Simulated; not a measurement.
# Ligand exchange: GaH2F + C2H8InN → GaH2(NH2) + C2H6FIn

Gas-phase species: GaH2F `[F][GaH2]`, singlet; C2H8InN `C[CH2][InH][NH2]`, singlet; GaH2(NH2), singlet; C2H6FIn `C[CH2][InH][F]`, singlet. The partners trade F for NH2: Ga–F and In–NH2 bonds give way to Ga–NH2 and In–F.

Shapes, held fixed at every level: PBE0-D4/def2-TZVP. Flexible molecules stand in one conformer, not always the lowest. Programs: an electronic-structure code. The zero-point and thermal change to 298 K, harmonic and unscaled (PBE0-D4/def2-TZVP), is +1.5 kJ/mol.

```json
{"level": "HF/def2-TZVPP", "kind": "Hartree–Fock", "ΔH(298 K) (kJ/mol)": "-15.0", "less CCSD(T)/def2-TZVPP": "-1.5"}
{"level": "SPW92/def2-TZVPP", "kind": "LDA", "ΔH(298 K) (kJ/mol)": "-21.7", "less CCSD(T)/def2-TZVPP": "-8.2"}
{"level": "B3LYP-D4/def2-TZVPP", "kind": "global hybrid", "ΔH(298 K) (kJ/mol)": "-20.1", "less CCSD(T)/def2-TZVPP": "-6.6"}
{"level": "PBE0-D4/def2-TZVPP", "kind": "global hybrid", "ΔH(298 K) (kJ/mol)": "-19.2", "less CCSD(T)/def2-TZVPP": "-5.7"}
{"level": "wB97X-V/def2-TZVPP", "kind": "range-separated hybrid", "ΔH(298 K) (kJ/mol)": "-17.9", "less CCSD(T)/def2-TZVPP": "-4.4"}
{"level": "CCSD(T)/def2-SVP", "kind": "coupled cluster or CI", "ΔH(298 K) (kJ/mol)": "-15.7", "less CCSD(T)/def2-TZVPP": "-2.2"}
{"level": "CCSD/def2-SVP", "kind": "coupled cluster or CI", "ΔH(298 K) (kJ/mol)": "-16.1", "less CCSD(T)/def2-TZVPP": "-2.6"}
{"level": "CCSD(T)/def2-TZVPP", "kind": "coupled cluster or CI", "ΔH(298 K) (kJ/mol)": "-13.5", "less CCSD(T)/def2-TZVPP": "0.0"}
```

The highest level, CCSD(T)/def2-TZVPP, gives ΔH(298 K) = -13.5 kJ/mol; the levels span -21.7 to -13.5. The column of differences is taken from that level and isn't an error. No measured value is set beside it here. For atoms past krypton def2 sets carry core potentials with scalar relativity. Relativity is left out for Ga. Outer-core shells of Ga, In are correlated, in sets that cover them unevenly.

Cost: 28 timed runs behind this (inputs of 4 to 12 atoms) took 0.25 s to 5.8 min of wall time each (median 2.8 s), on 2 to 4 threads of AMD EPYC 9R45 or Intel Xeon Platinum 8581C (where recorded). For example: PBE0-D4/def2-TZVPP single point (4 runs), 0.45 to 2.8 s each; CCSD(T)/def2-SVP single point (4 runs), 0.5 to 6 s each; wB97X-V/def2-TZVPP single point (4 runs), 1 to 7.5 s each; PBE0-D4/def2-TZVP vibrational analysis (4 runs), 11 s to 2.1 min each. Each time covers all that its run computed. Some hosts were shared with other jobs. The program was a development build.
